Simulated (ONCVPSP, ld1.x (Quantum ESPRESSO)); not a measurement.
# Pseudopotentials across the periodic table

Generated with ld1.x 7.5 (TM, RRKJ, ultrasoft, PAW), atompaw 4.2 or ONCVPSP 4.0.1. The cutoff is in Ry: for ld1.x and atompaw files where the sum of valence levels is converged to 10 mRy in a Bessel basis, for ONCV files where the hardest occupied wave has 1 mHa per electron of residual kinetic energy. The error is the largest all-electron minus pseudo excitation energy over each file’s own test configurations (ionisations up to +4, promotions, holes and added fractions of an electron), all of which were solved. The labels leave out finer settings (local radius, basis sizes, second energies), which also bear on the numbers. Spin-polarised tests are not counted. The rows are a selection from randomly drawn settings: files with unsolved tests, undetermined cutoffs or missed reference levels are left out.

A true bound ghost makes a file unfit for plane-wave use even where its test errors are small: the radial tests pick states by their node count and pass the ghost by.

```csv
element,potential,cutoff (Ry),largest error (meV),bound ghosts
Rb,"ONCV, PBEsol, scalar-relativistic, rc 2.20/1.90/2.25 (spd), local smoothed, core correction yes, reference 4s2 4p6 5s0.5, qcut 5.3/6.7/3.7, projectors 2/2/1",27,-0.7,none
Pd,"TM, PBEsol, scalar-relativistic, rc 1.46/1.54/1.28 (spd), local smoothed, core correction yes, reference 4s2 4p6 4d10 5s0",80,-223,none
Ta,"ONCV, revPBE, fully relativistic, rc 1.85/2.45/2.90/3.10 (spdf), local smoothed, core correction no, reference 5s2 5p6 5d3 6s1 6p1, qcut 7.5/4.3/4.9/3.6, projectors 2/2/2/2",36,-384,none
Pt,"ONCV, PBE, scalar-relativistic, rc 1.75/1.30/2.40 (spd), local smoothed, core correction yes, reference 5s2 5p6 5d9 6s1, qcut 6.7/6.7/7.9, projectors 2/2/1",201,-7.6,s
Am,"ONCV, PBE, scalar-relativistic, rc 2.65/1.75/2.05/1.50 (spdf), local smoothed, core correction yes, reference 5f7 6s2 6p6 7s1.5, qcut 3.5/4.3/4.7/12.8, projectors 2/2/2/2",115,-17,s
```

Problem. Fill in the row for Bk: ONCV, PBE, scalar-relativistic, rc 2.20/2.60/3.55/1.20 (spdf), local f, core correction yes, reference 5f8 6s2 6p6 6d1 7s2, qcut 5.6/4.2/3.5/12.2, projectors 2/2/3/0.

Solution. cutoff 128 Ry, largest error -109 meV, bound ghosts: s, p.

Problem. Fill in the row for Gd: ONCV, PBE, scalar-relativistic, rc 2.05/1.85/1.85 (spd), local d, core correction no, reference 5s2 5p6 5d1 6s0.5, qcut 5.8/6.2/5.1, projectors 2/1/0.

Solution. cutoff 29 Ry, largest error +525 meV, bound ghosts: none.

Problem. Fill in the row for Se: ONCV, LDA (Perdew-Zunger), scalar-relativistic, rc 1.65/1.70/0.55 (spd), local smoothed, core correction yes, reference 3d10 4s2 4p3.5, qcut 4.3/5.9/17.1, projectors 2/2/1.

Solution. cutoff 1452 Ry, largest error -1.6 meV, bound ghosts: s.

Cost: 8 timed runs behind this took 2.7 to 14 s of wall time each (median 5.1 s), on one thread (processor not recorded).
